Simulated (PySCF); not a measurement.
PySCF was given this input:
```python
from pyscf import gto, scf, dft, solvent

mol = gto.Mole()
mol.atom = '''
    C    -1.02229646    0.02706905   -0.03986814
    Cl    0.54824871   -0.01451690    0.02138094
    H    -1.56824625    0.97912151   -0.06648374
    H    -1.61820314   -0.89474857   -0.05778336
'''
mol.basis = '6-31g*'
mol.charge = 1
mol.verbose = 4
mol.build()

mf = dft.RKS(mol)
mf.xc = 'b3lyp'
mf = mf.PCM()
mf.with_solvent.method = 'IEF-PCM'
mf.with_solvent.eps = 32.613
mf.with_solvent.vdw_scale = 1.1
mf.kernel()
```

Q: Estimate the HOMO-LUMO gap that B3LYP/6-31G*, IEF-PCM(methanol) (PySCF) returns for this input.

A: 5.29 eV

Q: Predict the HOMO energy from B3LYP/6-31G*, IEF-PCM(methanol).

A: -10.46 eV

Q: What Mulliken (on the basis functions themselves) charges in atom order does B3LYP/6-31G*, IEF-PCM(methanol) give?

A: C1 -0.15, Cl2 0.46, H3 0.35, H4 0.35
